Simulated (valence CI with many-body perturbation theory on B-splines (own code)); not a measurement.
Values are calculated unless marked as measured or tabulated.
# Bk57+ in three bases

Method: valence CI with perturbative core correlation (CI+MBPT): four valence electrons over a frozen Dirac-Fock core [Kr], radial functions for each j: 7 s, 7 p, 8 d, 6 f, 4 g, 1 h, with the one-electron correlation potential Σ1, the two-electron term Σ2, the three-electron term Σ3, Breit, model QED; selected CI, second order for the rest, scaled by the run's own slope (own B-spline code, finite nucleus).

No measured spectrum was set against this ion. As an estimate, large intervals hold to a few tenths of a per cent, small ones and those within an open d or f shell to about a per cent. The list stops below the first excitations out of the core. Only levels of the ground parity were solved; by the run's estimate the other parity begins above the list, which can be wrong where configurations are misplaced.

The reference run has the lowest level (4d3/2^4) J=0 and an ionisation energy of 3631.51 eV. Its largest variational space holds 17225 state functions.

Levels are named by their leading jj configuration (3d3/2^4 stands for four electrons in 3d with j = 3/2), which in mixed levels can hold well under half, so a name can repeat and another be missing. Letters in brackets count levels of one name in rising energy.

Changed runs:
A. basis 6 s, 6 p, 5 d, 5 f, 1 g
B. basis 5 s, 5 p, 4 d, 4 f

Excitation energies of the reference run in cm⁻¹, and shifts in cm⁻¹:

```
                    Level  Reference      A      B
      (4d3/2^3 4d5/2) J=1     573683   -261   -541
      (4d3/2^3 4d5/2) J=4     632408    -27   +239
      (4d3/2^3 4d5/2) J=2     648611    -85   +431
      (4d3/2^3 4d5/2) J=3     661899    -60   +506
(4d3/2^2 4d5/2^2) J=2 [a]    1185720   -337   -465
(4d3/2^2 4d5/2^2) J=0 [a]    1188450   -310   -710
(4d3/2^2 4d5/2^2) J=4 [a]    1205180   -257   -313
(4d3/2^2 4d5/2^2) J=3 [a]    1211650   -305   -272
    (4d3/2^2 4d5/2^2) J=5    1230730   -156   +107
    (4d3/2^2 4d5/2^2) J=6    1247480    -55   +392
    (4d3/2^2 4d5/2^2) J=1    1254100   -162   +370
(4d3/2^2 4d5/2^2) J=3 [b]    1264860    -96   +579
   Ionisation energy (eV)    3631.51  -0.07  -0.15
```

Timing: 3 timed runs behind this took 28 to 42 s of wall time each, on one thread of Arm Neoverse V2. The hosts were shared with other jobs.
